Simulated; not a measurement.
# Molecular dynamics of BrH2O2, charge -1

The input (input.yaml):

```yaml
crystal:
  periodic: [false, false, false]
  atoms:
    - { symbol: Br, position_ang: [0.066653, 0.390645, -2.074144] }
    - { symbol: O, position_ang: [-0.008223, -0.912701, 1.046315] }
    - { symbol: O, position_ang: [-0.061747, 0.48138, 1.128494] }
    - { symbol: H, position_ang: [0.032534, -1.115398, 0.043357] }
    - { symbol: H, position_ang: [-0.01619, 0.754506, 0.149383] }
total_charge: -1
basis:
  gaussian: { orbitals: def2-SVP }
hamiltonian:
  xc: pbe
md:
  timestep: 0.5
  n_steps: 100
  ensemble: nve
  temperature: 700.0
  initial_velocities: maxwell_boltzmann
  seed: 104406
scf:
  lower_state_search: "off"
```

Command:

```bash
$ dft run input.yaml --threads 1 --pin off --max-ram 2048MiB --backend cpu --events-out ev --progress --plain --runs-dir out
```

It goes on from the last frame of an earlier run, with new velocities.

Output, in part (one step line in 4, the closing report, with atoms numbered from 0):

```
md step     0: t =     0.00 fs  T =   700.0 K  F+E_penalty+E_count = -74146.07812741 eV  E_kin = 0.271446 eV  conserved = -74145.80668141 eV  (15 SCF iters)
md step     4: t =     2.00 fs  T =   652.9 K  F+E_penalty+E_count = -74146.05946223 eV  E_kin = 0.253170 eV  conserved = -74145.80629256 eV  (21 SCF iters)
md step     8: t =     4.00 fs  T =   695.6 K  F+E_penalty+E_count = -74146.07655495 eV  E_kin = 0.269753 eV  conserved = -74145.80680168 eV  (20 SCF iters)
md step    12: t =     6.00 fs  T =   662.0 K  F+E_penalty+E_count = -74146.06278041 eV  E_kin = 0.256718 eV  conserved = -74145.80606234 eV  (20 SCF iters)
md step    16: t =     8.00 fs  T =   798.2 K  F+E_penalty+E_count = -74146.11639855 eV  E_kin = 0.309545 eV  conserved = -74145.80685366 eV  (20 SCF iters)
md step    20: t =    10.00 fs  T =   811.9 K  F+E_penalty+E_count = -74146.12155444 eV  E_kin = 0.314826 eV  conserved = -74145.80672886 eV  (21 SCF iters)
md step    24: t =    12.00 fs  T =   696.7 K  F+E_penalty+E_count = -74146.07655665 eV  E_kin = 0.270170 eV  conserved = -74145.80638648 eV  (21 SCF iters)
md step    28: t =    14.00 fs  T =   624.7 K  F+E_penalty+E_count = -74146.04907902 eV  E_kin = 0.242239 eV  conserved = -74145.80683967 eV  (21 SCF iters)
md step    32: t =    16.00 fs  T =   450.4 K  F+E_penalty+E_count = -74145.98070075 eV  E_kin = 0.174646 eV  conserved = -74145.80605499 eV  (21 SCF iters)
md step    36: t =    18.00 fs  T =   535.5 K  F+E_penalty+E_count = -74146.01410998 eV  E_kin = 0.207657 eV  conserved = -74145.80645330 eV  (21 SCF iters)
md step    40: t =    20.00 fs  T =   730.5 K  F+E_penalty+E_count = -74146.09013031 eV  E_kin = 0.283280 eV  conserved = -74145.80685047 eV  (21 SCF iters)
md step    44: t =    22.00 fs  T =   772.5 K  F+E_penalty+E_count = -74146.10597275 eV  E_kin = 0.299566 eV  conserved = -74145.80640697 eV  (20 SCF iters)
md step    48: t =    24.00 fs  T =   852.9 K  F+E_penalty+E_count = -74146.13755165 eV  E_kin = 0.330741 eV  conserved = -74145.80681098 eV  (20 SCF iters)
md step    52: t =    26.00 fs  T =   787.6 K  F+E_penalty+E_count = -74146.11214186 eV  E_kin = 0.305404 eV  conserved = -74145.80673807 eV  (21 SCF iters)
md step    56: t =    28.00 fs  T =   684.4 K  F+E_penalty+E_count = -74146.07166157 eV  E_kin = 0.265401 eV  conserved = -74145.80626101 eV  (20 SCF iters)
md step    60: t =    30.00 fs  T =   719.4 K  F+E_penalty+E_count = -74146.08582653 eV  E_kin = 0.278964 eV  conserved = -74145.80686281 eV  (20 SCF iters)
md step    64: t =    32.00 fs  T =   619.0 K  F+E_penalty+E_count = -74146.04646962 eV  E_kin = 0.240038 eV  conserved = -74145.80643209 eV  (21 SCF iters)
md step    68: t =    34.00 fs  T =   561.1 K  F+E_penalty+E_count = -74146.02410581 eV  E_kin = 0.217583 eV  conserved = -74145.80652329 eV  (21 SCF iters)
md step    72: t =    36.00 fs  T =   489.1 K  F+E_penalty+E_count = -74145.99666319 eV  E_kin = 0.189648 eV  conserved = -74145.80701558 eV  (21 SCF iters)
md step    76: t =    38.00 fs  T =   271.9 K  F+E_penalty+E_count = -74145.91129355 eV  E_kin = 0.105436 eV  conserved = -74145.80585730 eV  (21 SCF iters)
md step    80: t =    40.00 fs  T =   380.0 K  F+E_penalty+E_count = -74145.95408360 eV  E_kin = 0.147348 eV  conserved = -74145.80673595 eV  (20 SCF iters)
md step    84: t =    42.00 fs  T =   496.2 K  F+E_penalty+E_count = -74145.99915332 eV  E_kin = 0.192422 eV  conserved = -74145.80673148 eV  (21 SCF iters)
md step    88: t =    44.00 fs  T =   498.1 K  F+E_penalty+E_count = -74145.99958626 eV  E_kin = 0.193157 eV  conserved = -74145.80642934 eV  (21 SCF iters)
md step    92: t =    46.00 fs  T =   511.9 K  F+E_penalty+E_count = -74146.00539989 eV  E_kin = 0.198501 eV  conserved = -74145.80689875 eV  (21 SCF iters)
md step    96: t =    48.00 fs  T =   322.8 K  F+E_penalty+E_count = -74145.93171790 eV  E_kin = 0.125187 eV  conserved = -74145.80653066 eV  (21 SCF iters)
md step   100: t =    50.00 fs  T =   178.8 K  F+E_penalty+E_count = -74145.87546539 eV  E_kin = 0.069326 eV  conserved = -74145.80613905 eV  (21 SCF iters)
Total energy: -74145.87548624 eV, -2724.8106662399 hartree
Atom 0 at     0.063534     0.350330    -1.971369 Å, force     0.076892     0.516752    -1.170099 eV/Å
Atom 1 at     0.006981    -0.874596     0.617941 Å, force    -0.151953     1.133483     2.962944 eV/Å
Atom 2 at    -0.067727     0.601841     1.064031 Å, force     0.031276    -1.639480     0.388812 eV/Å
Atom 3 at     0.074379    -0.786196    -0.348024 Å, force     0.029904     0.606237    -1.464938 eV/Å
Atom 4 at     0.042779     1.104317     0.216093 Å, force     0.013881    -0.616993    -0.716719 eV/Å
Dipole moment:     0.038630     0.125095    -0.276444 e Å
```

All steps were run. The conserved energy stayed within 0.17 meV per atom of its start (net change 0.11 meV per atom), so the integration is sound. A run of 0.05 ps of so small a system gives no equilibrium averages. Limits of this set-up: an anion without diffuse functions, the dipole of an ion depends on the origin.

The same pairs are bonded in the first frame and the last. Pairs count as bonded within 1.25 times the sum of covalent radii (0.12 Å more for H–H).

Last frame:

```xyz
5
Properties=species:S:1:pos:R:3
Br 0.064 0.350 -1.971
O 0.007 -0.875 0.618
O -0.068 0.602 1.064
H 0.074 -0.786 -0.348
H 0.043 1.104 0.216
```

Run time: 110 s on 1 thread of Intel(R) Xeon(R) Processor @ 2.70GHz (shared host), peak memory 0.1 GiB.
